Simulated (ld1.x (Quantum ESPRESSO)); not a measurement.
Results of a calculation; reference values are marked as such.
# Pseudopotentials across the periodic table

Generated with ld1.x 7.5 (TM, RRKJ, ultrasoft, PAW), atompaw 4.2 or ONCVPSP 4.0.1. The cutoff is in Ry: for ld1.x and atompaw files where the sum of valence levels is converged to 10 mRy in a Bessel basis, for ONCV files where the hardest occupied wave has 1 mHa per electron of residual kinetic energy. The error is the largest all-electron minus pseudo excitation energy over each file’s own four to seven test configurations (ionisations up to +4, promotions, holes and added fractions of an electron), all of which were solved. The labels leave out finer settings (local radius, basis sizes, second energies), which also bear on the numbers. Spin-polarised tests are not counted. The rows are a selection from randomly drawn settings: files with unsolved tests, undetermined cutoffs or missed reference levels are left out.

A true bound ghost makes a file unfit for plane-wave use even where its test errors are small: the radial tests pick states by their node count and pass the ghost by.

| element | potential | cutoff (Ry) | largest error (meV) | bound ghosts |
| --- | --- | --- | --- | --- |
| Li | PAW, LDA (PZ), non-relativistic, rc 1.15/4.80 (sp), local smoothed, core correction no, reference 1s2 2s0.75 2p0.25 | 40 | -23 | none |
| B | RRKJ, PBE, scalar-relativistic, rc 1.45/3.35 (sp), local s, core correction no, reference 2s2 2p0 | 21 | +453 | none |
| Fe | TM semilocal, PBEsol, scalar-relativistic, rc 2.25/3.50/0.80 (spd), local p, core correction yes, reference 3d6 4s1.75 4p0.25 | 260 | -248 | none |
| Ag | ultrasoft, LDA (PZ), scalar-relativistic, rc 2.50/3.40/1.20 (spd), local smoothed, core correction yes, reference 4d10 5s0.5 5p0.5 | 80 | -298 | s, p |

**Question.** Fill in the row for Fr: TM, PBE, scalar-relativistic, rc 4.20/4.15/4.20 (spd), local smoothed, core correction no, reference 6d0 7s0.5 7p0.

**Answer.** cutoff 6 Ry, largest error +94 meV, bound ghosts: none.

Cost: 5 timed runs behind this took 0.83 to 2.1 s of wall time each (median 1.5 s), on one thread (processor not recorded).
